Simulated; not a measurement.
Results of a calculation; reference values are marked as such.
Species: Po4+. Configuration: [Xe] 4f14 5d9 6s2 7s1 (not the ground configuration). Level of theory: Dirac Kohn-Sham, exchange-only B88, spin-unpolarised, spherical densities, point nucleus; open shells are shared between the two j in proportion to 2j + 1 (a radial shooting solver on a logarithmic mesh with Libxc functionals).

Spin-orbit splittings of the eigenvalues, e(l+1/2) - e(l-1/2), with zeta = 2 splitting/(2l+1) and mean radii in bohr:

| shell | occ. | splitting (eV) | zeta (eV) | <r> j=l-1/2 | <r> j=l+1/2 |
|---|---|---|---|---|---|
| 2p | 6 | 2458 | 1638 | 0.05291 | 0.06208 |
| 3p | 6 | 552.2 | 368.1 | 0.1587 | 0.1754 |
| 3d | 10 | 116.6 | 46.63 | 0.1521 | 0.1571 |
| 4p | 6 | 137.1 | 91.38 | 0.3703 | 0.4052 |
| 4d | 10 | 25.57 | 10.23 | 0.4078 | 0.4189 |
| 4f | 14 | 5.987 | 1.711 | 0.4257 | 0.4317 |
| 5p | 6 | 27.61 | 18.40 | 0.8546 | 0.9391 |
| 5d | 9 | 3.684 | 1.474 | 1.116 | 1.150 |

Run time: the calculation behind this took 0.32 s of wall time on one thread (processor not recorded).
